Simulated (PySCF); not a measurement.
The PySCF input:
```python
from pyscf import gto, scf, dft

mol = gto.Mole()
mol.atom = '''
    P    -0.00000000   -0.00000000   -1.02175380
    P     0.00000000    0.00000000    1.02175380
'''
mol.basis = '6-311g**'
mol.spin = 2
mol.verbose = 4
mol.build()

mf = dft.UKS(mol)
mf.xc = 'm062x'
mf.kernel()
```

Task: What is the computed <S^2> (M062X/6-311G**)?

Result: 2.006

This value belongs to triplet P2 (`mol.spin = 2`), an excited state: the ground state of P2 is a singlet. The SCF solution isn't shown to be the lowest triplet.
